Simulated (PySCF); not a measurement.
Members of one series of related molecules.

All values: B3LYP/def2-SVPD (PySCF) at GFN2-xTB geometries, gas phase, one conformer each. Core orbitals are frozen in the response; Δα² is half the sum of the squared differences of the principal polarisabilities.

Question: Rank by dipole moment, lowest first.
A. `N#Cc1cnns1`
B. `[CH3:1][CH2:2][c:3]1[cH:4][n:5][n:6][s:7]1` with C1–C2–C3–C4 113°
C. `C#Cc1cnns1`
D. `[CH2:1]=[CH:2][c:3]1[cH:4][n:5][n:6][s:7]1` with C1–C2–C3–C4 180°
E. `[CH3:1][O:2][C:3](=[O:4])[c:5]1[n:6][n:7][s:8][c:9]1[Cl:10]` with C1–O2–C3–O4 0°, O2–C3–C5–N6 0°
F. `[Cl:1][c:2]1[s:3][n:4][n:5][c:6]1[CH:7]1[CH2:8][CH2:9]1` with N5–C6–C7–C8 -34°

Answer: A (0.63 D), E (0.85 D), F (2.39 D), C (3.47 D), D (4.02 D), B (4.37 D).

Question: Rank by polarisability anisotropy Δα, highest first.
A. `[CH3:1][CH2:2][c:3]1[cH:4][n:5][n:6][s:7]1` with C1–C2–C3–C4 113°
B. `[CH2:1]=[CH:2][c:3]1[cH:4][n:5][n:6][s:7]1` with C1–C2–C3–C4 180°
C. `[Cl:1][c:2]1[s:3][n:4][n:5][c:6]1[CH:7]1[CH2:8][CH2:9]1` with N5–C6–C7–C8 -34°
D. `N#Cc1cnns1`
E. `[CH3:1][O:2][C:3](=[O:4])[c:5]1[n:6][n:7][s:8][c:9]1[Cl:10]` with C1–O2–C3–O4 0°, O2–C3–C5–N6 0°

Answer: E (9.00 Å³), B (8.44 Å³), C (7.54 Å³), D (7.16 Å³), A (4.86 Å³).

All values together:

| SMILES | formula | μ (D) | HOMO (eV) | LUMO (eV) | α (Å³) | Δα (Å³) | electrons | α per electron (Å³) |
| --- | --- | --- | --- | --- | --- | --- | --- | --- |
| CCc1cnns1 | C4H6N2S | 4.37 | -7.00 | -1.68 | 11.45 | 4.86 | 60 | 0.191 |
| Clc1snnc1C1CC1 | C5H5ClN2S | 2.39 | -7.12 | -1.97 | 15.17 | 7.54 | 82 | 0.185 |
| Cc1cnns1 | C3H4N2S | 4.24 | -7.02 | -1.72 | 9.67 | 4.68 | 52 | 0.186 |
| COC(=O)c1nnsc1Cl | C4H3ClN2O2S | 0.85 | -7.49 | -2.53 | 14.93 | 9.00 | 90 | 0.166 |
| N#Cc1cnns1 | C3HN3S | 0.63 | -7.97 | -3.19 | 10.34 | 7.16 | 56 | 0.185 |
| C=Cc1cnns1 | C4H4N2S | 4.02 | -7.16 | -2.45 | 11.92 | 8.44 | 58 | 0.206 |
| C#Cc1cnns1 | C4H2N2S | 3.47 | -7.28 | -2.51 | 11.70 | 9.20 | 56 | 0.209 |

Conformers: `[CH3:1][CH2:2][c:3]1[cH:4][n:5][n:6][s:7]1` with C1–C2–C3–C4 113°; `[Cl:1][c:2]1[s:3][n:4][n:5][c:6]1[CH:7]1[CH2:8][CH2:9]1` with N5–C6–C7–C8 -34°; `[CH3:1][O:2][C:3](=[O:4])[c:5]1[n:6][n:7][s:8][c:9]1[Cl:10]` with C1–O2–C3–O4 0°, O2–C3–C5–N6 0°; `[CH2:1]=[CH:2][c:3]1[cH:4][n:5][n:6][s:7]1` with C1–C2–C3–C4 180°.

Question: How closely does the mean polarisability follow the number of electrons in this set?

Answer: The correlation coefficient is 0.95; α per electron runs from 0.166 to 0.209 Å³.

Cost: 7 timed runs behind this (TDDFT B3LYP/def2-SVPD; inputs of 8 to 14 atoms) took 16 s to 2.2 min of wall time each (median 26 s), on one thread of Arm Neoverse V1 or Arm Neoverse V2 (where recorded). Some hosts were shared, so the times are rough.
